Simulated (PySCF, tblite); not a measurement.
Isomers of C5H3F4O (doublet state). Computed with GFN2-xTB (tblite): harmonic, unscaled wavenumbers at the GFN2-xTB geometry, gas phase. The method is semi-empirical: single wavenumbers can be off by several per cent or more. One conformer each. Open shells enter through the occupations alone, without spin polarisation, and single modes of such species can be off by tens of per cent.

Electronic energies: B3LYP/pcH-1 single points on the GFN2-xTB geometries (PySCF, gas phase).

```
                  SMILES  electronic energy, lowest = 0 (kcal/mol)
     FC1=COC[C]1C(F)(F)F                                       0.0
  C=CO/C(F)=[C]\C(F)(F)F                                      45.6
 FC1=[C]OC[C@H]1C(F)(F)F                                      40.3
FC1=CO[CH][C@H]1C(F)(F)F                                      14.2
```

Problem. How do GFN2-xTB zero-point energies change the relative energies?

Solution. 
```json
{"SMILES": "FC1=COC[C]1C(F)(F)F", "ZPE (kcal/mol)": "45.8", "of it from modes above 1550 cm⁻¹": "14.9", "electronic (kcal/mol)": "0.0", "with ZPE, lowest = 0 (kcal/mol)": "0.0", "lowest mode (cm⁻¹)": "8", "rings": "1"}
{"SMILES": "FC1=CO[CH][C@H]1C(F)(F)F", "ZPE (kcal/mol)": "45.3", "of it from modes above 1550 cm⁻¹": "15.5", "electronic (kcal/mol)": "14.2", "with ZPE, lowest = 0 (kcal/mol)": "13.8", "lowest mode (cm⁻¹)": "43", "rings": "1"}
{"SMILES": "FC1=[C]OC[C@H]1C(F)(F)F", "ZPE (kcal/mol)": "45.8", "of it from modes above 1550 cm⁻¹": "12.7", "electronic (kcal/mol)": "40.3", "with ZPE, lowest = 0 (kcal/mol)": "40.4", "lowest mode (cm⁻¹)": "43", "rings": "1"}
{"SMILES": "C=CO/C(F)=[C]\\C(F)(F)F", "ZPE (kcal/mol)": "43.9", "of it from modes above 1550 cm⁻¹": "18.2", "electronic (kcal/mol)": "45.6", "with ZPE, lowest = 0 (kcal/mol)": "43.7", "lowest mode (cm⁻¹)": "9i", "rings": "0"}
```

The zero-point energies span 1.9 kcal/mol, from `C=CO/C(F)=[C]\C(F)(F)F` to `FC1=[C]OC[C@H]1C(F)(F)F`. Slightly imaginary modes are left out of the zero-point energy: `C=CO/C(F)=[C]\C(F)(F)F` 9.1i cm⁻¹. The order is unchanged.

Problem. And how do the electronic energies of GFN2-xTB itself compare?

Solution. `FC1=COC[C]1C(F)(F)F` 0.0; `FC1=CO[CH][C@H]1C(F)(F)F` 12.5; `FC1=[C]OC[C@H]1C(F)(F)F` 39.7; `C=CO/C(F)=[C]\C(F)(F)F` 58.9 kcal/mol, lowest = 0. Against the energies above, taken from the same isomer `FC1=COC[C]1C(F)(F)F`, the largest difference is 13.3 kcal/mol.

Wall-clock times with 13 atoms in the input: PySCF (4 runs), 65 to 98 s each. They ran on one thread of various AMD EPYC, Arm Neoverse and Intel Xeon processors. Each time covers all that its run computed. The hosts were shared with other jobs.
